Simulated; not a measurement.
Results at the PBE0-D4/def2-TZVP geometry: HOMO energy (PBE/def2-TZVPP) -7.16 eV; HOMO energy (B3LYP/def2-TZVPP) -8.02 eV; size of the dipole moment (ωB97M-V/def2-TZVPP) 0.96 D.

Problem. Which molecule gave them?
A. `CC[O][AlH][I]`
B. `BS[SiH3]`
C. `B/C(=C\C)N=C`
D. `ClC[TeH]`

Solution. B. The others give `CC[O][AlH][I]`: -6.63, -7.51, 1.08; `B/C(=C\C)N=C`: -5.62, -6.67, 1.17; `ClC[TeH]`: -5.35, -6.21, 1.59.

B3LYP here is the variant with VWN-RPA as its local correlation; programs differ in this.

Wall-clock times of runs on species here: PBE0-D4/def2-TZVP vibrational analysis (3 runs), 71 s to 3.6 min each. They ran on 2 to 4 threads of Arm Neoverse V1 (where recorded). Some shared hosts; development build.
